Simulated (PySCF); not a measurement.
Compound: Cu(SMe2)Me, C3H9CuS (singlet state).
Bonds: Cu1–S2, Cu1–C11, S2–C3, S2–C4. Hydrogens: H5, H6, H7 on C3; H8, H9, H10 on C4; H12, H13, H14 on C11.

Method used: PBE0-D3(BJ)/def2-SVP geometry optimisation, gas phase (PySCF).

**Question.** How far are the bound atoms from Cu1?

**Answer.** 2 atoms: C11 1.913 Å, S2 2.251 Å. The nearest atom not counted as bound is H12, at 2.53 Å (others tie with it).

**Question.** What is the shape at Cu1?

**Answer.** Linear: angle 178.5°.

**Question.** What are the other bond lengths?

**Answer.** S2–C3, S2–C4 1.808 Å; C3–H5 and 5 like bonds 1.099 Å; C11–H12, C11–H13, C11–H14 1.104 Å.

**Question.** Give some angles away from the centre.

**Answer.** Cu1–S2–C3 102.9°, C3–S2–C4 100.6°.

**Question.** What are the rotational constants (commonest isotopes, rigid rotor)?

**Answer.** A = 5692, B = 1380, C = 1233 MHz: a near-prolate asymmetric top.

Charge 0, singlet. Not checked by PBE0-D3(BJ)/def2-SVP frequencies.

The PBE0-D3(BJ)/def2-SVP geometry optimisation behind this (14 atoms in its input) took 58 s (wall time) on one thread of Arm Neoverse V2, with a peak memory of 0.57 GiB. The host was shared with other jobs.
